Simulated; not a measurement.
## Nudged elastic band run: C4H12FGa

The input (input.yaml):

```yaml
crystal:
  periodic: [false, false, false]
  atoms:
    - { symbol: Ga, position_ang: [-0.093818, 0.019521, -0.021016] }
    - { symbol: C, position_ang: [-0.191331, 0.438452, 1.976414] }
    - { symbol: H, position_ang: [-1.205603, 0.300606, 2.401535] }
    - { symbol: H, position_ang: [0.541948, -0.036749, 2.671787] }
    - { symbol: H, position_ang: [0.055773, 1.519991, 2.052992] }
    - { symbol: C, position_ang: [1.659682, 0.330396, -0.916887] }
    - { symbol: H, position_ang: [1.733107, -0.381463, -1.767886] }
    - { symbol: H, position_ang: [1.610533, 1.339033, -1.387152] }
    - { symbol: C, position_ang: [2.885304, 0.219171, -0.000985] }
    - { symbol: H, position_ang: [3.840422, 0.401713, -0.539561] }
    - { symbol: H, position_ang: [2.843257, 0.948249, 0.835689] }
    - { symbol: H, position_ang: [2.961306, -0.789587, 0.45656] }
    - { symbol: C, position_ang: [-1.834346, -0.226268, -0.9388] }
    - { symbol: H, position_ang: [-2.480682, -0.928629, -0.374116] }
    - { symbol: H, position_ang: [-2.368503, 0.746847, -0.987542] }
    - { symbol: H, position_ang: [-1.720571, -0.602285, -1.974787] }
    - { symbol: F, position_ang: [0.395737, -2.097662, 0.948122] }
    - { symbol: H, position_ang: [0.295984, -1.427234, 1.631332] }
basis:
  gaussian: { orbitals: def2-SVP }
hamiltonian:
  xc: pbe
neb:
  order_check: false
  images: 7
  f_tol: 0.03
  max_iterations: 60
  final_atoms:
    - { symbol: Ga, position_ang: [0.06767241, -0.72663584, -0.6760828] }
    - { symbol: C, position_ang: [-0.10782678, -0.11562693, 2.56172251] }
    - { symbol: H, position_ang: [-1.11597565, 0.03628824, 2.99008375] }
    - { symbol: H, position_ang: [0.64576073, -0.12101419, 3.37113829] }
    - { symbol: H, position_ang: [0.11815003, 0.72409113, 1.87406087] }
    - { symbol: C, position_ang: [1.93560313, -0.21625205, -1.11506612] }
    - { symbol: H, position_ang: [2.5065846, -1.16633326, -1.17532302] }
    - { symbol: H, position_ang: [1.92831405, 0.2160141, -2.1393827] }
    - { symbol: C, position_ang: [2.600813, 0.75671538, -0.12887703] }
    - { symbol: H, position_ang: [3.64112578, 0.9994547, -0.43459527] }
    - { symbol: H, position_ang: [2.05549025, 1.72123919, -0.05611577] }
    - { symbol: H, position_ang: [2.65573205, 0.33582109, 0.89604062] }
    - { symbol: C, position_ang: [-1.70748525, 0.08997371, -0.93726318] }
    - { symbol: H, position_ang: [-2.43800259, -0.36798056, -0.24221815] }
    - { symbol: H, position_ang: [-1.68856524, 1.18771236, -0.78578225] }
    - { symbol: H, position_ang: [-2.04574885, -0.10685289, -1.97641405] }
    - { symbol: F, position_ang: [-0.04383798, -2.38665791, 0.01187916] }
    - { symbol: H, position_ang: [-0.07960471, -1.08585427, 2.02789411] }
  initial_path:
    images:
      - { positions_ang: [[-0.093818, 0.019521, -0.021016], [-0.191331, 0.438452, 1.976414], [-1.205603, 0.300606, 2.401535], [0.541948, -0.036749, 2.671787], [0.055773, 1.519991, 2.052992], [1.659682, 0.330396, -0.916887], [1.733107, -0.381463, -1.767886], [1.610533, 1.339033, -1.387152], [2.885304, 0.219171, -0.000985], [3.840422, 0.401713, -0.539561], [2.843257, 0.948249, 0.835689], [2.961306, -0.789587, 0.45656], [-1.834346, -0.226268, -0.9388], [-2.480682, -0.928629, -0.374116], [-2.368503, 0.746847, -0.987542], [-1.720571, -0.602285, -1.974787], [0.395737, -2.097662, 0.948122], [0.295984, -1.427234, 1.631332]] }
      - { positions_ang: [[-0.06946285, 0.01354991, -0.01774783], [-0.15133039, 0.35171507, 2.06226588], [-1.16409927, 0.17740042, 2.47295922], [0.58722587, -0.18040197, 2.68657649], [0.09329961, 1.4209489, 2.20267436], [1.67797545, 0.23225233, -0.93030603], [1.81329929, -0.56552903, -1.59907377], [1.61200223, 1.10590242, -1.53285194], [2.85951016, 0.33860593, -0.04443921], [3.80494557, 0.32059974, -0.42576605], [2.8893565, 1.12261187, 0.45277707], [2.81785659, -0.36144271, 0.55183282], [-1.79975115, -0.17670475, -0.95995603], [-2.42782632, -0.93213942, -0.47182137], [-2.35018482, 0.77750527, -0.93157811], [-1.65978252, -0.45774629, -2.00900311], [0.2263484, -2.03694155, 0.88488836], [0.16881664, -1.37608412, 1.67426826]] }
      - { positions_ang: [[-0.0451077, 0.00757881, -0.01447967], [-0.11132978, 0.26497814, 2.14811776], [-1.12259555, 0.05419484, 2.54438344], [0.63250374, -0.32405494, 2.70136598], [0.13082621, 1.32190681, 2.35235673], [1.6962689, 0.13410866, -0.94372507], [1.89349157, -0.74959506, -1.43026154], [1.61347145, 0.87277184, -1.67855189], [2.83371633, 0.45804085, -0.08789341], [3.76946915, 0.23948647, -0.3119711], [2.935456, 1.29697473, 0.06986513], [2.67440719, 0.06670158, 0.64710564], [-1.76515629, -0.1271415, -0.98111207], [-2.37497064, -0.93564985, -0.56952675], [-2.33186664, 0.80816354, -0.87561422], [-1.59899403, -0.31320759, -2.04321921], [0.05695979, -1.9762211, 0.82165471], [0.04164929, -1.32493425, 1.71720453]] }
      - { positions_ang: [[-0.02075254, 0.00160772, -0.0112115], [-0.07132917, 0.17824121, 2.23396964], [-1.08109182, -0.06901074, 2.61580767], [0.67778161, -0.4677079, 2.71615547], [0.16835282, 1.22286471, 2.50203909], [1.71456235, 0.03596499, -0.9571441], [1.97368386, -0.93366109, -1.26144931], [1.61494068, 0.63964126, -1.82425183], [2.80792249, 0.57747578, -0.13134762], [3.73399272, 0.15837321, -0.19817615], [2.9815555, 1.4713376, -0.3130468], [2.53095778, 0.49484587, 0.74237846], [-1.73056144, -0.07757825, -1.0022681], [-2.32211495, -0.93916027, -0.66723212], [-2.31354847, 0.83882181, -0.81965033], [-1.53820555, -0.16866888, -2.07743532], [-0.11242881, -1.91550066, 0.75842107], [-0.08551807, -1.27378437, 1.76014079]] }
      - { positions_ang: [[0.00360261, -0.00436337, -0.00794333], [-0.03132856, 0.09150428, 2.31982152], [-1.03958809, -0.19221632, 2.68723189], [0.72305948, -0.61136087, 2.73094496], [0.20587942, 1.12382262, 2.65172146], [1.7328558, -0.06217868, -0.97056314], [2.05387615, -1.11772713, -1.09263708], [1.61640991, 0.40651069, -1.96995177], [2.78212866, 0.69691071, -0.17480183], [3.6985163, 0.07725995, -0.0843812], [3.027655, 1.64570046, -0.69595873], [2.38750838, 0.92299016, 0.83765127], [-1.69596658, -0.028015, -1.02342413], [-2.26925927, -0.9426707, -0.76493749], [-2.29523029, 0.86948007, -0.76368644], [-1.47741707, -0.02413018, -2.11165142], [-0.28181742, -1.85478021, 0.69518743], [-0.21268542, -1.2226345, 1.80307705]] }
      - { positions_ang: [[0.01962006, -0.18493149, -0.1749782], [-0.05045311, 0.03972148, 2.38029677], [-1.05868498, -0.13509018, 2.76294486], [0.70373479, -0.4887742, 2.89099329], [0.18394707, 1.02388975, 2.45730631], [1.78354263, -0.10069702, -1.00668888], [2.16705326, -1.12987866, -1.11330857], [1.69438594, 0.35888654, -2.0123095], [2.73679974, 0.71186188, -0.16332063], [3.68416867, 0.30780864, -0.17193472], [2.78461382, 1.66458515, -0.53599799], [2.4545643, 0.7761979, 0.85224861], [-1.69884625, 0.00148218, -1.00188389], [-2.3114451, -0.79899816, -0.63425766], [-2.14356403, 0.94903815, -0.76921039], [-1.61950001, -0.04481086, -2.07784208], [-0.22232256, -1.98774963, 0.52436036], [-0.17941524, -1.18843944, 1.85928132]] }
      - { positions_ang: [[0.03563751, -0.36549961, -0.34201307], [-0.06957767, -0.01206132, 2.44077202], [-1.07778187, -0.07796404, 2.83865782], [0.68441011, -0.36618753, 3.05104162], [0.16201472, 0.92395687, 2.26289116], [1.83422947, -0.13921536, -1.04281463], [2.28023037, -1.14203019, -1.13398005], [1.77236198, 0.31126239, -2.05466724], [2.69147083, 0.72681304, -0.15183943], [3.66982104, 0.53835732, -0.25948823], [2.54157263, 1.68346983, -0.37603725], [2.52162022, 0.62940563, 0.86684595], [-1.70172591, 0.03097936, -0.98034366], [-2.35363093, -0.65532563, -0.50357782], [-1.99189776, 1.02859622, -0.77473434], [-1.76158296, -0.06549153, -2.04403273], [-0.1628277, -2.12071906, 0.35353329], [-0.14614506, -1.15424439, 1.91548558]] }
      - { positions_ang: [[0.05165496, -0.54606772, -0.50904793], [-0.08870223, -0.06384413, 2.50124726], [-1.09687876, -0.0208379, 2.91437079], [0.66508542, -0.24360086, 3.21108996], [0.14008238, 0.824024, 2.06847602], [1.8849163, -0.17773371, -1.07894037], [2.39340749, -1.15418173, -1.15465154], [1.85033801, 0.26363825, -2.09702497], [2.64614192, 0.74176421, -0.14035823], [3.65547341, 0.76890601, -0.34704175], [2.29853144, 1.70235451, -0.21607651], [2.58867614, 0.48261336, 0.88144329], [-1.70460558, 0.06047653, -0.95880342], [-2.39581676, -0.51165309, -0.37289798], [-1.8402315, 1.10815429, -0.78025829], [-1.9036659, -0.08617221, -2.01022339], [-0.10333284, -2.25368848, 0.18270622], [-0.11287489, -1.12004933, 1.97168985]] }
      - { positions_ang: [[0.06767241, -0.72663584, -0.6760828], [-0.10782678, -0.11562693, 2.56172251], [-1.11597565, 0.03628824, 2.99008375], [0.64576073, -0.12101419, 3.37113829], [0.11815003, 0.72409113, 1.87406087], [1.93560313, -0.21625205, -1.11506612], [2.5065846, -1.16633326, -1.17532302], [1.92831405, 0.2160141, -2.1393827], [2.600813, 0.75671538, -0.12887703], [3.64112578, 0.9994547, -0.43459527], [2.05549025, 1.72123919, -0.05611577], [2.65573205, 0.33582109, 0.89604062], [-1.70748525, 0.08997371, -0.93726318], [-2.43800259, -0.36798056, -0.24221815], [-1.68856524, 1.18771236, -0.78578225], [-2.04574885, -0.10685289, -1.97641405], [-0.04383798, -2.38665791, 0.01187916], [-0.07960471, -1.08585427, 2.02789411]] }
```

Launched with:

```bash
$ dft run input.yaml --threads 4 --pin off --max-ram 5120MiB --backend cpu --events-out ev --progress --plain --runs-dir out
```

Output, in part (warnings, iteration lines, the closing report on the highest movable image, with atoms numbered from 0):

```
NEB end point (image 0): max|allowed force component| = 2.251e-2 eV/Å (the criterion of neb.relax_end_points is 1.000e-2)
NEB end point (image 8): max|allowed force component| = 1.733e-2 eV/Å (the criterion of neb.relax_end_points is 1.000e-2)
NEB iter   1: max|band force component| = 1.680e1 eV/Å  barrier→ = 4.8534 eV  barrier← = 6.0546 eV  Δτ_max = 0.2000 Å  (273 SCF iters)
NEB iter   2: max|band force component| = 3.004e0 eV/Å  barrier→ = 0.6629 eV  barrier← = 1.8642 eV  Δτ_max = 0.2000 Å  (232 SCF iters)
NEB iter   3: max|band force component| = 1.411e0 eV/Å  barrier→ = 0.4450 eV  barrier← = 1.6462 eV  Δτ_max = 0.1996 Å  (213 SCF iters)
NEB iter   4: max|band force component| = 6.058e-1 eV/Å  barrier→ = 0.2850 eV  barrier← = 1.4862 eV  Δτ_max = 0.2000 Å  (204 SCF iters)
NEB iter   5: max|band force component| = 3.969e-1 eV/Å  barrier→ = 0.2090 eV  barrier← = 1.4102 eV  CI = image 4  Δτ_max = 0.1991 Å  (203 SCF iters)
NEB iter   6: max|band force component| = 3.900e-1 eV/Å  barrier→ = 0.1708 eV  barrier← = 1.3721 eV  CI = image 4  Δτ_max = 0.1989 Å  (203 SCF iters)
NEB iter   7: max|band force component| = 3.306e-1 eV/Å  barrier→ = 0.1481 eV  barrier← = 1.3494 eV  CI = image 4  Δτ_max = 0.1994 Å  (206 SCF iters)
NEB iter   8: max|band force component| = 1.770e-1 eV/Å  barrier→ = 0.1343 eV  barrier← = 1.3356 eV  CI = image 4  Δτ_max = 0.0775 Å  (206 SCF iters)
NEB iter   9: max|band force component| = 1.013e-1 eV/Å  barrier→ = 0.1275 eV  barrier← = 1.3287 eV  CI = image 4  Δτ_max = 0.1126 Å  (212 SCF iters)
NEB iter  10: max|band force component| = 2.589e-1 eV/Å  barrier→ = 0.1240 eV  barrier← = 1.3253 eV  CI = image 4  Δτ_max = 0.0580 Å  (209 SCF iters)
NEB iter  11: max|band force component| = 8.967e-2 eV/Å  barrier→ = 0.1226 eV  barrier← = 1.3238 eV  CI = image 4  Δτ_max = 0.1148 Å  (211 SCF iters)
NEB iter  12: max|band force component| = 8.864e-2 eV/Å  barrier→ = 0.1205 eV  barrier← = 1.3217 eV  CI = image 4  Δτ_max = 0.0947 Å  (209 SCF iters)
NEB iter  13: max|band force component| = 9.740e-2 eV/Å  barrier→ = 0.1183 eV  barrier← = 1.3196 eV  CI = image 4  Δτ_max = 0.0472 Å  (208 SCF iters)
NEB iter  14: max|band force component| = 4.219e-2 eV/Å  barrier→ = 0.1166 eV  barrier← = 1.3179 eV  CI = image 4  Δτ_max = 0.0911 Å  (211 SCF iters)
NEB iter  15: max|band force component| = 4.436e-2 eV/Å  barrier→ = 0.1153 eV  barrier← = 1.3166 eV  CI = image 4  Δτ_max = 0.0454 Å  (211 SCF iters)
NEB iter  16: max|band force component| = 5.487e-2 eV/Å  barrier→ = 0.1142 eV  barrier← = 1.3155 eV  CI = image 4  Δτ_max = 0.0227 Å  (205 SCF iters)
NEB iter  17: max|band force component| = 2.517e-2 eV/Å  barrier→ = 0.1137 eV  barrier← = 1.3150 eV  CI = image 4  Δτ_max = 0.0452 Å  (217 SCF iters)
NEB iter  18: max|band force component| = 3.506e-2 eV/Å  barrier→ = 0.1128 eV  barrier← = 1.3141 eV  CI = image 4  Δτ_max = 0.0908 Å  (30 SCF iters)
NEB iter  19: max|band force component| = 3.700e-2 eV/Å  barrier→ = 0.1119 eV  barrier← = 1.3132 eV  CI = image 4  Δτ_max = 0.0455 Å  (209 SCF iters)
NEB iter  20: max|band force component| = 4.406e-2 eV/Å  barrier→ = 0.1112 eV  barrier← = 1.3124 eV  CI = image 4  Δτ_max = 0.0227 Å  (210 SCF iters)
NEB iter  21: max|band force component| = 5.467e-2 eV/Å  barrier→ = 0.1108 eV  barrier← = 1.3121 eV  CI = image 4  Δτ_max = 0.0113 Å  (215 SCF iters)
NEB iter  22: max|band force component| = 4.951e-2 eV/Å  barrier→ = 0.1106 eV  barrier← = 1.3119 eV  CI = image 4  Δτ_max = 0.0113 Å  (208 SCF iters)
NEB iter  23: max|band force component| = 2.376e-2 eV/Å  barrier→ = 0.1105 eV  barrier← = 1.3117 eV  CI = image 4  Δτ_max = 0.0226 Å  (202 SCF iters)
NEB iter  24: max|band force component| = 2.757e-2 eV/Å  barrier→ = 0.1102 eV  barrier← = 1.3114 eV  CI = image 4  Δτ_max = 0.0433 Å  (31 SCF iters)
NEB iter  25: max|band force component| = 8.884e-2 eV/Å  barrier→ = 0.1095 eV  barrier← = 1.3108 eV  CI = image 4  Δτ_max = 0.0455 Å  (30 SCF iters)
NEB iter  26: max|band force component| = 4.427e-2 eV/Å  barrier→ = 0.1090 eV  barrier← = 1.3103 eV  CI = image 4  Δτ_max = 0.0908 Å  (204 SCF iters)
NEB iter  27: max|band force component| = 9.095e-2 eV/Å  barrier→ = 0.1085 eV  barrier← = 1.3097 eV  CI = image 4  Δτ_max = 0.0455 Å  (207 SCF iters)
NEB iter  28: max|band force component| = 3.553e-2 eV/Å  barrier→ = 0.1081 eV  barrier← = 1.3093 eV  CI = image 4  Δτ_max = 0.0900 Å  (210 SCF iters)
NEB iter  29: max|band force component| = 4.940e-2 eV/Å  barrier→ = 0.1076 eV  barrier← = 1.3089 eV  CI = image 4  Δτ_max = 0.0455 Å  (211 SCF iters)
NEB iter  30: max|band force component| = 5.384e-2 eV/Å  barrier→ = 0.1072 eV  barrier← = 1.3084 eV  CI = image 4  Δτ_max = 0.0227 Å  (210 SCF iters)
NEB iter  31: max|band force component| = 4.519e-2 eV/Å  barrier→ = 0.1069 eV  barrier← = 1.3082 eV  CI = image 4  Δτ_max = 0.0227 Å  (210 SCF iters)
NEB iter  32: max|band force component| = 6.921e-2 eV/Å  barrier→ = 0.1067 eV  barrier← = 1.3080 eV  CI = image 4  Δτ_max = 0.0113 Å  (210 SCF iters)
NEB iter  33: max|band force component| = 1.136e-2 eV/Å  barrier→ = 0.1067 eV  barrier← = 1.3079 eV  CI = image 4  Δτ_max = 0.0000 Å  (422 SCF iters)
Total energy: -59410.00944564 eV, -2183.2775775765 hartree
Atom 0 at    -0.039284    -0.189446    -0.123409 Å, force    -0.000167    -0.002992     0.003509 eV/Å
Atom 1 at    -0.174241     0.386254     1.960931 Å, force     0.000533    -0.004392    -0.002583 eV/Å
Atom 2 at    -1.244381     0.565210     2.181847 Å, force     0.000019    -0.000570    -0.000506 eV/Å
Atom 3 at     0.293149    -0.000585     2.896123 Å, force     0.000960     0.000934     0.000376 eV/Å
Atom 4 at     0.333021     1.364446     1.812549 Å, force    -0.000149     0.000832    -0.000279 eV/Å
Atom 5 at     1.719610     0.245209    -0.935103 Å, force    -0.003090    -0.002048     0.006076 eV/Å
Atom 6 at     1.879184    -0.494910    -1.750166 Å, force     0.001420     0.001348     0.000160 eV/Å
Atom 7 at     1.623240     1.228752    -1.446337 Å, force     0.001780     0.001819     0.001864 eV/Å
Atom 8 at     2.901767     0.244075     0.040858 Å, force     0.002470     0.000189    -0.007600 eV/Å
Atom 9 at     3.865213     0.465553    -0.466807 Å, force     0.000695    -0.000159     0.001648 eV/Å
Atom 10 at     2.778725     1.003324     0.841772 Å, force    -0.002120    -0.001078     0.000184 eV/Å
Atom 11 at     3.015647    -0.738013     0.544446 Å, force    -0.001972    -0.000953    -0.001183 eV/Å
Atom 12 at    -1.850186    -0.315177    -0.901966 Å, force    -0.000391     0.000015    -0.000026 eV/Å
Atom 13 at    -2.488164    -0.974652    -0.281147 Å, force     0.000624     0.000081     0.000295 eV/Å
Atom 14 at    -2.320725     0.689411    -0.931853 Å, force    -0.000371    -0.000133    -0.000009 eV/Å
Atom 15 at    -1.827549    -0.711795    -1.936278 Å, force     0.000690     0.000008     0.000105 eV/Å
Atom 16 at     0.316495    -1.958962     0.979239 Å, force    -0.000308     0.010404     0.008383 eV/Å
Atom 17 at     0.146680    -1.034591     1.580999 Å, force    -0.000624    -0.003307    -0.010415 eV/Å
Dipole moment:    -0.050974     0.320462     0.013651 e Å
```

The run converged. The band force fell under the threshold earlier too, but the program's further tests of the path sent the band on. A structure lower than the last end lies on the path between it and the top, so the climb from that side starts below the end, which may itself be a saddle point or a shallow side well. Neighbouring images differ by up to 1.3 eV, so the band resolves the path poorly. A vibrational analysis at the climbing image gives one clearly imaginary mode, 574i cm⁻¹: a first-order saddle point. The orbitals stay closed-shell, which can raise the energy where a bond breaks towards radicals; this wasn't checked here.

Final band (atoms are numbered from 1 in the order of the input):

```json
{"image": "0", "path coordinate (Å)": "0.00", "energy (kcal/mol)": "0.0", "Ga1–C2 (Å)": "2.04", "F17–H18 (Å)": "0.96", "Ga1–F17 (Å)": "2.38"}
{"image": "1", "path coordinate (Å)": "0.26", "energy (kcal/mol)": "0.0", "Ga1–C2 (Å)": "2.05", "F17–H18 (Å)": "0.96", "Ga1–F17 (Å)": "2.37"}
{"image": "2", "path coordinate (Å)": "0.53", "energy (kcal/mol)": "0.2", "Ga1–C2 (Å)": "2.05", "F17–H18 (Å)": "0.97", "Ga1–F17 (Å)": "2.34"}
{"image": "3", "path coordinate (Å)": "0.79", "energy (kcal/mol)": "1.0", "Ga1–C2 (Å)": "2.09", "F17–H18 (Å)": "1.01", "Ga1–F17 (Å)": "2.24"}
{"image": "4", "path coordinate (Å)": "1.05", "energy (kcal/mol)": "2.5", "Ga1–C2 (Å)": "2.17", "F17–H18 (Å)": "1.12", "Ga1–F17 (Å)": "2.12"}
{"image": "5", "path coordinate (Å)": "2.51", "energy (kcal/mol)": "-28.1", "Ga1–C2 (Å)": "3.05", "F17–H18 (Å)": "2.26", "Ga1–F17 (Å)": "1.81"}
{"image": "6", "path coordinate (Å)": "3.96", "energy (kcal/mol)": "-28.3", "Ga1–C2 (Å)": "3.32", "F17–H18 (Å)": "2.36", "Ga1–F17 (Å)": "1.80"}
{"image": "7", "path coordinate (Å)": "5.41", "energy (kcal/mol)": "-27.9", "Ga1–C2 (Å)": "3.35", "F17–H18 (Å)": "2.37", "Ga1–F17 (Å)": "1.80"}
{"image": "8", "path coordinate (Å)": "6.87", "energy (kcal/mol)": "-27.7", "Ga1–C2 (Å)": "3.30", "F17–H18 (Å)": "2.40", "Ga1–F17 (Å)": "1.80"}
```

Time of the run: 8.2 min on 4 threads of Arm Neoverse V2, with other jobs on the host, peak memory 0.25 GiB.
